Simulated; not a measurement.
A short molecular-dynamics run on C2H8GeSi (`[CH2]1[SiH2][CH2][GeH2]1`).

```yaml
crystal:
  periodic: [false, false, false]
  atoms:
    - {symbol: C, position_ang: [-0.545076, 0.302655, -1.236332]}
    - {symbol: Si, position_ang: [1.162572, 0.457672, -0.437378]}
    - {symbol: C, position_ang: [0.624274, -0.286172, 1.216510]}
    - {symbol: Ge, position_ang: [-1.202676, -0.487553, 0.463306]}
    - {symbol: H, position_ang: [-0.605617, -0.372505, -2.090194]}
    - {symbol: H, position_ang: [-1.027434, 1.243540, -1.502098]}
    - {symbol: H, position_ang: [1.637721, 1.865574, -0.326070]}
    - {symbol: H, position_ang: [2.215001, -0.337967, -1.129967]}
    - {symbol: H, position_ang: [0.677611, 0.384810, 2.074122]}
    - {symbol: H, position_ang: [1.098363, -1.230775, 1.484010]}
    - {symbol: H, position_ang: [-1.679765, -1.946551, 0.340583]}
    - {symbol: H, position_ang: [-2.277972, 0.352171, 1.177410]}
basis:
  gaussian: {orbitals: "6-31G*"}
hamiltonian: {xc: {name: BLYP}, dispersion: d3bj}
md: {timestep: 1 fs, n_steps: 50, ensemble: nve, temperature: 300, initial_velocities: maxwell_boltzmann, seed: 719}
```

```sh
$ dft run in.yaml --threads 4 --pin off --events-out ev --progress --plain --max-ram 10444MiB
```

| step | time (fs) | potential energy (eV) | kinetic (eV) | T (K) | conserved (eV) |
| --- | --- | --- | --- | --- | --- |
| 0 | 0.0 | -66592.0283 | 0.3878 | 300 | -66591.6405 |
| 1 | 1.0 | -66592.0041 | 0.3663 | 283 | -66591.6379 |
| 2 | 2.0 | -66591.9501 | 0.3156 | 244 | -66591.6345 |
| 3 | 3.0 | -66591.9134 | 0.2786 | 216 | -66591.6348 |
| 4 | 4.0 | -66591.8922 | 0.2556 | 198 | -66591.6366 |
| 5 | 5.0 | -66591.8610 | 0.2247 | 174 | -66591.6363 |
| 6 | 6.0 | -66591.8218 | 0.1873 | 145 | -66591.6345 |
| 7 | 7.0 | -66591.8000 | 0.1667 | 129 | -66591.6334 |
| 8 | 8.0 | -66591.8128 | 0.1787 | 138 | -66591.6340 |
| 9 | 9.0 | -66591.8498 | 0.2134 | 165 | -66591.6363 |
| 10 | 10.0 | -66591.8770 | 0.2383 | 184 | -66591.6387 |
| 11 | 11.0 | -66591.8612 | 0.2225 | 172 | -66591.6387 |
| 12 | 12.0 | -66591.8067 | 0.1715 | 133 | -66591.6352 |
| 13 | 13.0 | -66591.7661 | 0.1339 | 104 | -66591.6321 |
| 14 | 14.0 | -66591.7831 | 0.1493 | 116 | -66591.6338 |
| 15 | 15.0 | -66591.8353 | 0.1980 | 153 | -66591.6374 |
| 16 | 16.0 | -66591.8697 | 0.2312 | 179 | -66591.6385 |
| 17 | 17.0 | -66591.8663 | 0.2293 | 177 | -66591.6370 |
| 18 | 18.0 | -66591.8448 | 0.2098 | 162 | -66591.6351 |
| 19 | 19.0 | -66591.8327 | 0.1983 | 153 | -66591.6344 |
| 20 | 20.0 | -66591.8392 | 0.2039 | 158 | -66591.6353 |
| 21 | 21.0 | -66591.8505 | 0.2137 | 165 | -66591.6368 |
| 22 | 22.0 | -66591.8457 | 0.2089 | 162 | -66591.6369 |
| 23 | 23.0 | -66591.8264 | 0.1918 | 148 | -66591.6346 |
| 24 | 24.0 | -66591.8256 | 0.1925 | 149 | -66591.6332 |
| 25 | 25.0 | -66591.8630 | 0.2274 | 176 | -66591.6356 |
| 26 | 26.0 | -66591.9045 | 0.2659 | 206 | -66591.6386 |
| 27 | 27.0 | -66591.9055 | 0.2668 | 206 | -66591.6387 |
| 28 | 28.0 | -66591.8642 | 0.2280 | 176 | -66591.6362 |
| 29 | 29.0 | -66591.8178 | 0.1843 | 143 | -66591.6335 |
| 30 | 30.0 | -66591.8079 | 0.1753 | 136 | -66591.6326 |
| 31 | 31.0 | -66591.8483 | 0.2139 | 165 | -66591.6344 |
| 32 | 32.0 | -66591.9112 | 0.2736 | 212 | -66591.6376 |
| 33 | 33.0 | -66591.9498 | 0.3110 | 241 | -66591.6389 |
| 34 | 34.0 | -66591.9465 | 0.3097 | 240 | -66591.6369 |
| 35 | 35.0 | -66591.9283 | 0.2931 | 227 | -66591.6353 |
| 36 | 36.0 | -66591.9168 | 0.2802 | 217 | -66591.6366 |
| 37 | 37.0 | -66591.8934 | 0.2557 | 198 | -66591.6378 |
| 38 | 38.0 | -66591.8415 | 0.2051 | 159 | -66591.6363 |
| 39 | 39.0 | -66591.7809 | 0.1471 | 114 | -66591.6339 |
| 40 | 40.0 | -66591.7484 | 0.1158 | 90 | -66591.6326 |
| 41 | 41.0 | -66591.7634 | 0.1300 | 101 | -66591.6334 |
| 42 | 42.0 | -66591.8132 | 0.1772 | 137 | -66591.6359 |
| 43 | 43.0 | -66591.8592 | 0.2207 | 171 | -66591.6385 |
| 44 | 44.0 | -66591.8654 | 0.2268 | 175 | -66591.6385 |
| 45 | 45.0 | -66591.8348 | 0.1993 | 154 | -66591.6355 |
| 46 | 46.0 | -66591.8131 | 0.1798 | 139 | -66591.6333 |
| 47 | 47.0 | -66591.8323 | 0.1975 | 153 | -66591.6347 |
| 48 | 48.0 | -66591.8729 | 0.2359 | 182 | -66591.6370 |
| 49 | 49.0 | -66591.9006 | 0.2631 | 204 | -66591.6375 |
| 50 | 50.0 | -66591.9057 | 0.2691 | 208 | -66591.6366 |

Velocities are drawn at the set temperature; a run this short doesn't reach equilibrium.

Frames (Å, forces in eV/Å):

```xyz
12
time=0.0 fs
C    -0.545    0.303   -1.236   -0.027    0.081   -0.245
Si    1.163    0.458   -0.437    0.502    0.202   -0.191
C     0.624   -0.286    1.217    0.179   -0.023    0.187
Ge   -1.203   -0.488    0.463   -0.450   -0.179    0.171
H    -0.606   -0.373   -2.090   -0.039   -0.205   -0.255
H    -1.027    1.244   -1.502   -0.164    0.275   -0.081
H     1.638    1.866   -0.326    0.070    0.181    0.010
H     2.215   -0.338   -1.130    0.142   -0.096   -0.091
H     0.678    0.385    2.074    0.003    0.191    0.269
H     1.098   -1.231    1.484    0.128   -0.289    0.094
H    -1.680   -1.947    0.341   -0.109   -0.308   -0.022
H    -2.278    0.352    1.177   -0.234    0.171    0.153
12
time=3.0 fs
C    -0.566    0.318   -1.252    0.866   -0.067    1.334
Si    1.168    0.452   -0.437    0.314    0.145   -0.303
C     0.647   -0.272    1.223   -0.212   -0.551    0.448
Ge   -1.204   -0.491    0.462   -1.203    0.261    0.755
H    -0.579   -0.390   -2.039   -0.255   -0.737   -1.281
H    -1.054    1.244   -1.486   -0.403    0.699   -0.431
H     1.655    1.825   -0.290    0.148    0.677   -0.009
H     2.276   -0.295   -1.126   -0.149   -0.136   -0.023
H     0.619    0.379    2.108    0.209    0.103   -0.068
H     1.118   -1.230    1.500   -0.045    0.067    0.029
H    -1.720   -1.975    0.361    0.033    0.175   -0.003
H    -2.333    0.441    1.217    0.697   -0.634   -0.447
12
time=6.0 fs
C    -0.582    0.333   -1.261    0.531   -0.646   -0.319
Si    1.175    0.446   -0.437    0.453    0.830   -0.290
C     0.668   -0.262    1.232   -0.610   -0.704    0.632
Ge   -1.207   -0.494    0.461   -1.212    0.286    0.864
H    -0.574   -0.452   -2.077   -0.317    1.002    0.378
H    -1.108    1.290   -1.502    0.354   -0.675   -0.197
H     1.683    1.837   -0.255   -0.059    0.259   -0.115
H     2.324   -0.263   -1.124   -0.379   -0.144    0.039
H     0.578    0.382    2.135    0.376   -0.063   -0.461
H     1.134   -1.225    1.518   -0.105    0.216    0.002
H    -1.758   -1.990    0.381    0.142    0.437   -0.015
H    -2.333    0.480    1.222    0.826   -0.799   -0.519
12
time=9.0 fs
C    -0.594    0.344   -1.271    0.625   -0.826   -0.328
Si    1.183    0.443   -0.438    0.361    1.543   -0.094
C     0.684   -0.256    1.245   -0.993   -0.687   -0.172
Ge   -1.212   -0.496    0.461   -0.432    0.139    0.502
H    -0.596   -0.441   -2.094   -0.220    1.009    0.517
H    -1.136    1.288   -1.537    0.464   -0.678   -0.018
H     1.706    1.870   -0.230   -0.283   -0.330   -0.234
H     2.341   -0.244   -1.119   -0.344   -0.217   -0.016
H     0.568    0.383    2.128    0.362    0.261   -0.080
H     1.143   -1.205    1.538    0.082   -0.157    0.093
H    -1.785   -1.970    0.400    0.124    0.264   -0.054
H    -2.266    0.454    1.184    0.253   -0.322   -0.116
12
time=12.0 fs
C    -0.600    0.349   -1.282    1.311   -0.555    1.537
Si    1.193    0.445   -0.439   -0.101    1.571    0.070
C     0.694   -0.256    1.257   -1.039   -0.728   -0.742
Ge   -1.217   -0.499    0.462    0.997   -0.272   -0.282
H    -0.635   -0.356   -2.079   -0.025   -0.802   -1.003
H    -1.130    1.239   -1.574   -0.201    0.748   -0.029
H     1.706    1.878   -0.225   -0.271   -0.392   -0.253
H     2.331   -0.243   -1.116   -0.120   -0.311   -0.143
H     0.589    0.405    2.113    0.262    0.395    0.178
H     1.158   -1.196    1.565    0.090   -0.172    0.075
H    -1.802   -1.930    0.413   -0.009   -0.226   -0.097
H    -2.182    0.405    1.140   -0.893    0.745    0.689
12
time=15.0 fs
C    -0.598    0.349   -1.283    0.911   -0.567    0.674
Si    1.202    0.451   -0.440   -0.535    0.761   -0.011
C     0.696   -0.261    1.264   -0.800   -0.413   -0.352
Ge   -1.220   -0.501    0.462    1.200    0.071   -0.289
H    -0.677   -0.324   -2.133    0.208   -0.548   -0.270
H    -1.134    1.241   -1.610    0.030    0.520    0.370
H     1.684    1.856   -0.241   -0.028    0.112   -0.163
H     2.309   -0.269   -1.125   -0.008   -0.263   -0.166
H     0.633    0.456    2.108    0.161   -0.163   -0.307
H     1.179   -1.199    1.597   -0.123    0.217   -0.082
H    -1.819   -1.907    0.419   -0.097   -0.504   -0.100
H    -2.167    0.413    1.150   -0.920    0.777    0.696
12
time=18.0 fs
C    -0.590    0.346   -1.280    0.045   -0.459   -1.122
Si    1.209    0.460   -0.441   -0.680   -0.332   -0.243
C     0.693   -0.268    1.269   -0.572    0.092   -0.437
Ge   -1.223   -0.504    0.463    0.071    0.874    0.509
H    -0.700   -0.335   -2.206    0.412    0.536    1.274
H    -1.134    1.282   -1.615    0.591   -0.558    0.741
H     1.660    1.844   -0.270    0.221    0.605   -0.058
H     2.284   -0.316   -1.147   -0.103   -0.016   -0.025
H     0.690    0.496    2.080   -0.062   -0.368   -0.316
H     1.191   -1.187    1.623   -0.114    0.119   -0.116
H    -1.843   -1.924    0.416    0.029   -0.181   -0.056
H    -2.223    0.480    1.213    0.163   -0.313   -0.151
12
time=21.0 fs
C    -0.580    0.339   -1.284    0.383   -0.223   -0.002
Si    1.214    0.468   -0.443   -0.613   -0.609   -0.376
C     0.685   -0.275    1.269   -0.430    0.255   -1.072
Ge   -1.225   -0.505    0.463   -0.536    0.978    0.850
H    -0.691   -0.311   -2.184    0.278    0.035    0.497
H    -1.090    1.286   -1.561    0.195   -0.134    0.413
H     1.653    1.878   -0.306    0.184    0.239   -0.040
H     2.252   -0.365   -1.172   -0.146    0.226    0.108
H     0.741    0.509    2.030   -0.270    0.056    0.289
H     1.194   -1.167    1.640    0.045   -0.256   -0.059
H    -1.864   -1.956    0.409    0.226    0.276   -0.007
H    -2.270    0.524    1.267    0.685   -0.842   -0.601
12
time=24.0 fs
C    -0.568    0.331   -1.286    1.069    0.213    2.301
Si    1.218    0.474   -0.446   -0.570   -0.321   -0.346
C     0.674   -0.281    1.263   -0.046    0.292   -0.894
Ge   -1.228   -0.506    0.465   -0.387    0.714    0.686
H    -0.659   -0.290   -2.131   -0.058   -1.045   -1.357
H    -1.030    1.283   -1.473   -0.448    0.727   -0.140
H     1.661    1.930   -0.345    0.021   -0.457   -0.031
H     2.208   -0.395   -1.188    0.023    0.268    0.096
H     0.770    0.523    2.000   -0.394    0.020    0.388
H     1.199   -1.165    1.650   -0.062   -0.094   -0.171
H    -1.867   -1.966    0.401    0.285    0.388    0.018
H    -2.261    0.500    1.272    0.568   -0.706   -0.552
12
time=27.0 fs
C    -0.549    0.324   -1.275    0.350    0.024    0.732
Si    1.219    0.479   -0.450   -0.611   -0.240   -0.203
C     0.663   -0.284    1.251    0.320    0.598   -0.191
Ge   -1.232   -0.506    0.468    0.556    0.124    0.024
H    -0.629   -0.336   -2.164   -0.062    0.463    0.218
H    -1.002    1.327   -1.395   -0.125   -0.358   -0.386
H     1.672    1.947   -0.386   -0.016   -0.626    0.026
H     2.167   -0.403   -1.196    0.295    0.132   -0.015
H     0.765    0.535    2.001   -0.442   -0.448    0.010
H     1.199   -1.170    1.646   -0.193    0.159   -0.267
H    -1.846   -1.946    0.394    0.160    0.060    0.003
H    -2.209    0.419    1.233   -0.231    0.111    0.051
12
time=30.0 fs
C    -0.527    0.318   -1.258   -0.289    0.105   -0.267
Si    1.219    0.483   -0.455   -0.589   -0.667   -0.095
C     0.654   -0.283    1.236    0.206    0.703   -0.131
Ge   -1.234   -0.505    0.470    1.691   -0.443   -0.753
H    -0.605   -0.350   -2.188   -0.070    1.106    1.015
H    -0.986    1.344   -1.349    0.079   -0.904   -0.507
H     1.682    1.914   -0.424    0.112   -0.134    0.100
H     2.150   -0.400   -1.205    0.402    0.024   -0.041
H     0.723    0.514    2.006   -0.302   -0.295    0.081
H     1.184   -1.165    1.620   -0.032   -0.077   -0.135
H    -1.812   -1.922    0.387   -0.043   -0.443   -0.039
H    -2.178    0.350    1.200   -1.165    1.025    0.771
12
time=33.0 fs
C    -0.506    0.312   -1.242   -0.223    0.416    0.841
Si    1.217    0.485   -0.460   -0.307   -1.205   -0.077
C     0.646   -0.277    1.221    0.029    0.395   -0.209
Ge   -1.235   -0.505    0.472    1.057   -0.024   -0.371
H    -0.588   -0.283   -2.139   -0.177   -0.218   -0.540
H    -0.967    1.296   -1.346   -0.309    0.209   -0.450
H     1.703    1.871   -0.455    0.261    0.503    0.147
H     2.166   -0.394   -1.216    0.224    0.063    0.100
H     0.656    0.469    2.020   -0.057    0.132    0.358
H     1.166   -1.166    1.583    0.080   -0.242   -0.015
H    -1.781   -1.932    0.378   -0.099   -0.452   -0.036
H    -2.235    0.357    1.224   -0.481    0.424    0.252
12
time=36.0 fs
C    -0.488    0.309   -1.220   -0.639    0.544    0.545
Si    1.214    0.484   -0.465    0.391   -0.809   -0.020
C     0.639   -0.268    1.205    0.092    0.112    0.572
Ge   -1.234   -0.505    0.473   -0.184    0.156    0.216
H    -0.585   -0.231   -2.132   -0.115   -0.851   -0.976
H    -0.973    1.261   -1.380   -0.351    0.724   -0.157
H     1.743    1.865   -0.473    0.117    0.346    0.160
H     2.200   -0.382   -1.219   -0.033    0.101    0.244
H     0.585    0.430    2.059    0.223   -0.037   -0.039
H     1.153   -1.185    1.543   -0.084    0.094   -0.060
H    -1.757   -1.978    0.365    0.014    0.082    0.011
H    -2.332    0.400    1.269    0.569   -0.462   -0.496
12
time=39.0 fs
C    -0.475    0.310   -1.196   -1.989    0.563   -2.427
Si    1.212    0.480   -0.471    1.112    0.190    0.209
C     0.633   -0.258    1.193    0.026   -0.048    1.153
Ge   -1.234   -0.505    0.475   -0.698   -0.104    0.324
H    -0.590   -0.239   -2.189    0.185    0.155    1.093
H    -1.003    1.277   -1.426    0.373   -0.349    0.310
H     1.793    1.886   -0.477   -0.215   -0.260    0.149
H     2.233   -0.363   -1.202   -0.131   -0.002    0.223
H     0.532    0.390    2.095    0.463   -0.118   -0.389
H     1.134   -1.197    1.499   -0.099    0.184   -0.015
H    -1.732   -2.018    0.353    0.090    0.484    0.042
H    -2.384    0.407    1.275    0.882   -0.695   -0.673
12
time=42.0 fs
C    -0.475    0.315   -1.188   -1.964    0.515   -2.524
Si    1.214    0.477   -0.475    1.126    0.761    0.534
C     0.626   -0.249    1.188   -0.093   -0.287    0.695
Ge   -1.235   -0.505    0.477   -0.307   -0.337   -0.030
H    -0.581   -0.243   -2.168    0.155    0.039    0.897
H    -1.006    1.271   -1.448    0.381   -0.277    0.392
H     1.825    1.888   -0.468   -0.363   -0.438    0.114
H     2.256   -0.344   -1.167   -0.038   -0.213    0.050
H     0.518    0.343    2.104    0.498    0.316    0.057
H     1.108   -1.196    1.454    0.099   -0.147    0.123
H    -1.700   -2.019    0.345    0.045    0.404    0.028
H    -2.366    0.358    1.226    0.460   -0.335   -0.336
12
time=45.0 fs
C    -0.489    0.324   -1.196   -0.607    0.282   -0.006
Si    1.219    0.476   -0.478    0.535    0.525    0.729
C     0.619   -0.242    1.189    0.022   -0.557    0.421
Ge   -1.235   -0.505    0.478    0.997   -0.569   -0.799
H    -0.561   -0.251   -2.085   -0.134   -1.023   -1.146
H    -0.982    1.250   -1.440   -0.337    0.882   -0.039
H     1.828    1.856   -0.450   -0.212   -0.022    0.072
H     2.276   -0.343   -1.127    0.033   -0.327   -0.101
H     0.546    0.321    2.116    0.434    0.462    0.268
H     1.089   -1.206    1.419    0.109   -0.128    0.152
H    -1.665   -1.988    0.339   -0.085   -0.120   -0.033
H    -2.313    0.285    1.151   -0.755    0.595    0.483
12
time=48.0 fs
C    -0.508    0.334   -1.207   -0.202   -0.247   -0.488
Si    1.226    0.476   -0.479    0.000   -0.227    0.678
C     0.612   -0.238    1.193    0.338   -0.470    0.943
Ge   -1.235   -0.506    0.479    1.406   -0.182   -0.927
H    -0.551   -0.329   -2.075   -0.231    0.016   -0.300
H    -0.980    1.291   -1.433   -0.199    0.239   -0.239
H     1.813    1.824   -0.425    0.069    0.563    0.037
H     2.296   -0.369   -1.095   -0.106   -0.176   -0.099
H     0.611    0.335    2.144    0.280   -0.005   -0.378
H     1.078   -1.224    1.396   -0.039    0.197    0.128
H    -1.637   -1.968    0.330   -0.178   -0.551   -0.079
H    -2.320    0.258    1.115   -1.138    0.841    0.725
12
time=50.0 fs
C    -0.521    0.341   -1.215   -0.230   -0.398   -1.287
Si    1.230    0.476   -0.478   -0.183   -0.479    0.579
C     0.609   -0.238    1.199    0.520   -0.297    0.927
Ge   -1.234   -0.507    0.479    0.515    0.442   -0.438
H    -0.555   -0.390   -2.093   -0.254    1.067    0.647
H    -0.990    1.335   -1.440    0.160   -0.740   -0.192
H     1.805    1.825   -0.407    0.121    0.581    0.007
H     2.306   -0.395   -1.079   -0.234    0.006   -0.060
H     0.668    0.347    2.150    0.085   -0.165   -0.532
H     1.070   -1.229    1.388   -0.038    0.188    0.145
H    -1.626   -1.978    0.320   -0.146   -0.433   -0.053
H    -2.378    0.279    1.124   -0.315    0.227    0.257
```

It took 64 s on 4 threads of an Intel Xeon Platinum 8259CL on a shared host, with 0.18 GiB of host memory at the peak.
